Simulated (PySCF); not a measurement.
Correlation energy of Cm⁸⁴⁺ (curium, charge +84)

[Ne] 3s2, closed-shell 1S. All numbers are calculated (PySCF 2.14, no relativity, point nucleus, in an even-tempered Gaussian basis (16 s from 32 bohr⁻², ratio 2.5; 10 p from 42 bohr⁻², ratio 2.5; 4 d from 150 bohr⁻², ratio 2.7; 4 f from 230 bohr⁻², ratio 2.7)). Frozen: 1s2; 10 electrons correlated; the 17 highest virtual orbitals of each spin left out.

```csv
level,correlation energy (mhartree)
CCSD,-679.66
(T),-1.76
CCSD(T),-681.42
```

Diagnostics: T1 = 0.00013, D1 = 0.0004, largest double amplitude 0.086.

Problem. Is a single reference adequate?

Solution. Mostly. T1 lies below 0.03, but a double amplitude of this size points to a near-degeneracy that CCSD handles and MP2 describes poorly.

At this charge a non-relativistic calculation is a model, useful for the Z dependence of the correlation energy.
